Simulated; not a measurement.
The numbers below are computed, except where a source is named.
Task: These are the eigenvalues of the occupied orbitals of an atom or ion with whole-number occupations (hartree). Level of theory: Dirac Kohn-Sham, LB94 model potential, spin-unpolarised, spherical densities, finite nucleus; Fermi nuclear charge, rms radius of each element as measured or else 0.836 A^(1/3) + 0.57 fm (a radial shooting solver on a logarithmic mesh with Libxc functionals).

| orbital | eigenvalue |
|---|---|
| 1s1/2 | -4876.791 |
| 2s1/2 | -948.6254 |
| 2p1/2 | -919.1071 |
| 2p3/2 | -734.1776 |
| 3s1/2 | -260.2458 |
| 3p1/2 | -246.3552 |
| 3p3/2 | -203.1393 |
| 3d3/2 | -180.8885 |
| 3d5/2 | -172.3838 |
| 4s1/2 | -84.24517 |
| 4p1/2 | -77.81309 |
| 4p3/2 | -66.20757 |
| 4d3/2 | -55.88959 |
| 4d5/2 | -53.77952 |
| 4f5/2 | -40.23926 |
| 4f7/2 | -39.65388 |
| 5s1/2 | -34.86372 |
| 5p1/2 | -32.15711 |
| 5p3/2 | -28.82417 |
| 5d3/2 | -24.65390 |
| 5d5/2 | -24.08431 |

Which element is it, and in what charge state? The configuration may be excited. Open shells, if any, fill j = l - 1/2 first.

Result: Z = 97, berkelium, charge +24: Bk24+ in [Xe] 4f14 5d5. The list shows which subshells hold electrons but not how many an open one holds; the 1s level, -4876.8 hartree, gives Z - s = 98.8 by -(Z - s)^2/2, which with screening and relativity narrows Z to a few neighbours, and the depths of the outer levels then fix element, charge and occupations together.

Cost: the calculation behind this took 0.21 s of wall time on one thread (processor not recorded).
